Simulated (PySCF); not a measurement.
Successive ionisation energies of thorium

Calculated with PySCF 2.14, two-component X2C-1e (Gaussian nucleus, no Breit or QED terms), each ion in its own even-tempered basis; GMP2 freezes the deep shells of the larger ions and drops the highest virtual spinors; eV.

```csv
ion,configuration,GHF (spin-free),GHF (screened spin-orbit),GMP2 (screened spin-orbit),NIST,kind
Th⁴⁴⁺,[Kr] 4d10,2409.1,2388.3,2388.7,2390 ± 4,theoretical
Th⁴⁵⁺,[Kr] 4d9,2473.9,2454.1,2454.6,2455 ± 4,theoretical
Th⁴⁶⁺,[Kr] 4d8,2543.8,2524.0,2524.3,2524 ± 4,theoretical
Th⁴⁷⁺,[Kr] 4d7,2614.0,2598.0,2597.9,2598 ± 4,theoretical
Th⁴⁸⁺,[Kr] 4d6,2680.6,2668.7,2668.4,2669 ± 4,theoretical
Th⁴⁹⁺,[Kr] 4d5,2772.3,2737.7,2737.5,2737 ± 4,theoretical
Th⁵⁰⁺,[Kr] 4d4,2839.9,2865.9,2866.4,2864 ± 4,theoretical
Th⁵¹⁺,[Kr] 4d3,2912.2,2937.0,2937.4,2935 ± 4,theoretical
Th⁵²⁺,[Kr] 4d2,2984.7,3014.4,3014.4,3013 ± 4,theoretical
Th⁵³⁺,[Kr] 4d1,3053.7,3086.0,3085.9,3086 ± 5,theoretical
Th⁵⁴⁺,[Kr],3440.3,3365.9,3367.3,3375 ± 5,theoretical
Th⁵⁵⁺,[Ar] 3d10 4s2 4p5,3511.3,3439.1,3440.5,3445 ± 5,theoretical
```
